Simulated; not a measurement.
CH6O2SiSn can be A, `O[C@H]1[SiH2][Sn@H]1[OH]`, or B, `O=C[SiH2][SnH2][OH]`.

Calculated with an electronic-structure code (gas phase, PBE0-D4/def2-TZVP geometries, no zero-point term in ΔE). CCSD(T)/CBS adds triple-zeta CCSD(T) − MP2 to the extrapolated MP2 energy (def2 sets, frozen cores). Functionals use def2-TZVPP. B3LYP here is the variant with VWN-RPA as its local correlation; programs differ in this. def2 core potentials past Kr. For Sn outer-core shells are correlated without core-valence functions, which leaves a few kJ/mol of doubt a bond. Each species was taken in one conformer, which may not be the lowest.

**Question.** Which is lower in electronic energy at CCSD(T)/CBS, and by how much? (Estimate.)

**Answer.** The calculation gave: B, by 21.0 kcal/mol.

**Question.** Give E(B) − E(A) in kcal/mol with CCSD/def2-TZVPP, B3LYP-D4, PBE-D4, B3LYP, B2PLYP, HF/def2-TZVPP, MP2/def2-TZVPP. (An estimate is asked.)

**Answer.** The program gave: CCSD/def2-TZVPP -25.0, B3LYP-D4 -24.9, PBE-D4 -19.3, B3LYP -24.8, B2PLYP -24.0, HF/def2-TZVPP -34.3, MP2/def2-TZVPP -20.5. None reverses the order clearly.

Largest T1 diagnostic: 0.015.

In def2-TZVPP, CCSD(T) changes the Hartree–Fock value by +10.7 kcal/mol (the triples alone add +1.3 kcal/mol) and MP2 changes it by +13.8 kcal/mol.

Wall-clock times of runs on species here (11 atoms): PBE-D4/def2-TZVPP single point (2 runs), 2.5 to 3.5 s each; B3LYP-D4/def2-TZVPP single point (2 runs), 4.8 to 7 s each; PBE0-D4/def2-TZVP relaxation (2 runs), 50 to 84 s each; CCSD(T)/def2-TZVPP single point (2 runs), 4.6 to 6.8 min each. They ran on 4 threads of Arm Neoverse V1 or Arm Neoverse V2. The hosts were shared, and the program was a development build.
